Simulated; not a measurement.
Two isomers of C2H6GeO2: A = `CC(=O)[O][GeH3]`, B = `[OH][Ge]1([OH])[CH2][CH2]1`.

Computed with an electronic-structure code on PBE0-D4/def2-TZVP structures; ΔE is electronic, products minus reactants. CBS: MP2 limit from def2 TZ/QZ plus the TZ coupled-cluster correction, frozen cores. Functionals use def2-TZVPP. B3LYP here is the variant with VWN-RPA as its local correlation; programs differ in this. For Ge outer-core shells are correlated without core-valence functions, which leaves a few kJ/mol of doubt a bond. Scalar relativity is left out up to krypton. Each species was taken in one conformer, which may not be the lowest.

**Question.** Which isomer does CCSD(T)/CBS put lower? Give the gap. (An estimate is asked.)

**Answer.** Computed: A, by 61.3 kJ/mol.

**Question.** Give E(B) − E(A) in kJ/mol with PBE-D4, B3LYP, r2SCAN-D4, ωB97M-V, MP2/def2-TZVPP, HF/def2-TZVPP, B2PLYP. (Best estimate.)

**Answer.** Computed: PBE-D4 83.6, B3LYP 96.4, r2SCAN-D4 86.6, ωB97M-V 81.9, MP2/def2-TZVPP 55.4, HF/def2-TZVPP 121.6, B2PLYP 84.7. None reverses the order clearly.

Largest T1 diagnostic: 0.014.

From PBE to PBE0 (25 % exact exchange), in def2-TZVPP and without D4, E(B) − E(A) moves by −4.5 kJ/mol. In def2-TZVPP, CCSD(T) changes the Hartree–Fock value by −50.2 kJ/mol (the triples alone add −1.6 kJ/mol) and MP2 changes it by −66.2 kJ/mol.

Wall-clock times of runs on species here (11 atoms): PBE-D4/def2-TZVPP single point (2 runs), 2.8 s each; r2SCAN-D4/def2-TZVPP single point (2 runs), 5.5 to 6 s each; PBE0-D4/def2-TZVP relaxation (2 runs), 36 to 73 s each; CCSD(T)/def2-TZVPP single point (2 runs), 4.9 to 5 min each. They ran on 4 threads of Arm Neoverse V1. The hosts were shared with other jobs. The program was a development build.
